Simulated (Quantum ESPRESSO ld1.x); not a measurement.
Question: These are the eigenvalues of the occupied orbitals of an atom or ion with whole-number occupations (hartree). All-electron calculation, scalar-relativistic Kohn-Sham, LDA (Slater exchange, Perdew-Zunger correlation), spin-polarised, spherical densities, point nucleus. Program: ld1.x of Quantum ESPRESSO 7.5.

orbital  eigenvalue
1s up      -3623.82
1s down    -3623.82
2s up      -660.880
2s down    -660.879
2p up      -560.555
2p down    -560.552
3s up      -162.945
3s down    -162.943
3p up      -134.593
3p down    -134.591
3d up      -107.449
3d down    -107.447
4s up      -39.6997
4s down    -39.6965
4p up      -30.4187
4p down    -30.4153
4d up      -20.2392
4d down    -20.2355
4f up      -9.13607
4f down    -9.13204
5s up      -8.57354
5s down    -8.56506
5p up      -5.85256
5p down    -5.84286
5d up      -2.85426
5d down    -2.83562
6s up      -1.91359
6s down    -1.84621
6p up      -1.31250

Which element is it, and in what charge state? The configuration may be excited. Open shells, if any, are filled with parallel spins first.

Answer: Z = 86, radon, charge +3: Rn3+ in [Hg] 6p3. The list shows which subshells hold electrons but not how many an open one holds; the 1s level, -3623.8 hartree, gives Z - s = 85.1 by -(Z - s)^2/2, which with screening and relativity narrows Z to a few neighbours, and the depths of the outer levels then fix element, charge and occupations together.

Timing: the calculation behind this needed 0.91 s (wall time) on one thread (processor not recorded).
